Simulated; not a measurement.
All-electron atom: the lanthanum ion La+ in [Xe] 5d2 (the NIST ground configuration).

All-electron calculation, Dirac Kohn-Sham, LDA (Slater exchange, Perdew-Wang correlation), spin-unpolarised, spherical densities, finite nucleus; open shells fill j = l - 1/2 first; Fermi nuclear charge, rms radius 4.855 fm. Program: a radial shooting solver on a logarithmic mesh with Libxc functionals.

Energy parts (eV):
| part | energy |
|---|---|
| total | -231038.01 |
| kinetic | 247163.26 |
| electron-nucleus | -562033.23 |
| Hartree | 89202.03 |
| exchange-correlation | -5370.07 |

Orbitals (lengths in bohr, moments of r in powers of bohr; r(90%) holds 90 % of the orbital's charge):
| orbital | occ. | eigenvalue (eV) | <r> | r(90%) | <r^2> | <1/r> | small-component weight |
|---|---|---|---|---|---|---|---|
| 1s1/2 | 2 | -38678.97 | 0.02509 | 0.0452 | 0.0008551 | 61.96 | 4.44e-02 |
| 2s1/2 | 2 | -6159.167 | 0.1071 | 0.166 | 0.01358 | 14.58 | 9.60e-03 |
| 2p1/2 | 2 | -5811.991 | 0.08994 | 0.148 | 0.009968 | 14.57 | 9.65e-03 |
| 2p3/2 | 4 | -5399.400 | 0.09604 | 0.156 | 0.01123 | 13.24 | 9.09e-03 |
| 3s1/2 | 2 | -1319.857 | 0.2853 | 0.419 | 0.09311 | 5.245 | 2.92e-03 |
| 3p1/2 | 2 | -1173.091 | 0.2749 | 0.413 | 0.08787 | 5.162 | 2.86e-03 |
| 3p3/2 | 4 | -1092.724 | 0.2870 | 0.430 | 0.09553 | 4.832 | 2.71e-03 |
| 3d3/2 | 4 | -834.5152 | 0.2579 | 0.404 | 0.07856 | 4.698 | 2.59e-03 |
| 3d5/2 | 6 | -817.3015 | 0.2617 | 0.409 | 0.08074 | 4.614 | 2.55e-03 |
| 4s1/2 | 2 | -269.1576 | 0.6546 | 0.941 | 0.4838 | 2.174 | 8.99e-04 |
| 4p1/2 | 2 | -215.1458 | 0.6748 | 0.983 | 0.5182 | 2.071 | 8.34e-04 |
| 4p3/2 | 4 | -197.9186 | 0.7022 | 1.02 | 0.5608 | 1.962 | 7.83e-04 |
| 4d3/2 | 4 | -109.1899 | 0.7626 | 1.15 | 0.6749 | 1.742 | 6.42e-04 |
| 4d5/2 | 6 | -106.2017 | 0.7723 | 1.16 | 0.6921 | 1.716 | 6.28e-04 |
| 5s1/2 | 2 | -42.8267 | 1.560 | 2.24 | 2.736 | 0.8549 | 2.01e-04 |
| 5p1/2 | 2 | -28.1482 | 1.757 | 2.57 | 3.504 | 0.7516 | 1.59e-04 |
| 5p3/2 | 4 | -25.6229 | 1.842 | 2.70 | 3.850 | 0.7120 | 1.46e-04 |
| 4f5/2 | 0 | -8.5142 | 1.180 | 2.06 | 1.875 | 1.144 | 3.06e-04 |
| 4f7/2 | 0 | -8.2389 | 1.194 | 2.09 | 1.925 | 1.133 | 3.01e-04 |
| 6s1/2 | 0 | -7.6839 | 4.121 | 5.95 | 19.04 | 0.3069 | 3.07e-05 |
| 5d3/2 | 2 | -7.4148 | 2.873 | 4.48 | 9.733 | 0.4531 | 6.04e-05 |
| 5d5/2 | 0 | -7.2225 | 2.925 | 4.56 | 10.09 | 0.4444 | 5.82e-05 |
| 6p1/2 | 0 | -5.0190 | 5.049 | 7.33 | 28.68 | 0.2490 | 2.07e-05 |
| 6p3/2 | 0 | -4.7515 | 5.252 | 7.61 | 31.01 | 0.2391 | 1.94e-05 |
| 6d3/2 | 0 | -1.9022 | 8.943 | 13.2 | 91.21 | 0.1461 | 8.94e-06 |
| 6d5/2 | 0 | -1.8784 | 9.047 | 13.4 | 93.37 | 0.1446 | 8.80e-06 |

The highest occupied level is 5d3/2 at -7.415 eV. The configuration is held as typed, so some empty levels lie below it. For comparison, the ionisation energy in NIST's Atomic Spectra Database is 11.185 eV (measured). In exact Kohn-Sham theory the highest level is minus the ionisation energy, but local and semilocal functionals leave it too shallow, through self-interaction and a potential that decays too fast; potentials with the right tail come closer.

Beside tabulated values, note that spin-unpolarised runs miss the spin-polarisation part of the exchange energy of open shells.

Cost: the calculation behind this needed 0.14 s (wall time) on one thread (processor not recorded).
